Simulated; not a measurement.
# The atomisation energy (no zero-point term) down a group: B to In

One atom is swapped for its congeners: C2H4BCl `C=CBCl`; C2H4AlCl `C=[CH][AlH][Cl]`; C2H4ClGa `C=[CH][GaH][Cl]`; C2H4ClIn `C=[CH][InH][Cl]`. All are singlets with charge 0.

Shapes, held fixed at every level: PBE0-D4/def2-TZVP. Flexible molecules stand in one conformer, not always the lowest. Programs: an electronic-structure code. Values in eV.

```
                level  C2H4BCl  C2H4AlCl  C2H4ClGa  C2H4ClIn
    PBE-D4/def2-TZVPP    33.65     30.76     29.68     28.54
r2SCAN0-D4/def2-TZVPP    32.67     30.12     29.00     27.80
   wB97M-V/def2-TZVPP    32.98     30.46     29.22     28.19
   wB97X-V/def2-TZVPP    32.81     30.39     29.26     28.17
     CCSD(T)/def2-SVP    31.52     28.96     27.91     26.63
   CCSD(T)/def2-TZVPP    31.99     29.62     28.67     27.46
```

At CCSD(T)/def2-TZVPP the atomisation energy falls at every step, from 31.99 to 27.46 eV. Every level shows the same order. For atoms past krypton def2 sets carry core potentials with scalar relativity. Relativity is left out for Ga unless named. Correlated rows may include outer-core shells of Ga, In, which these sets cover unevenly. Spin-orbit coupling, which grows down the group, is left out (summed over each molecule's free atoms 0.05, 0.05, 0.11, 0.23 eV).

Cost: 24 timed runs behind this (inputs of 8 atoms) needed 2 to 41 s of wall time each (median 8.3 s), on 2 threads (processor not recorded), plus one NVIDIA H100 GPU for 2 of the runs. Some GPUs were shared, so the times are rough. The program was a development build.
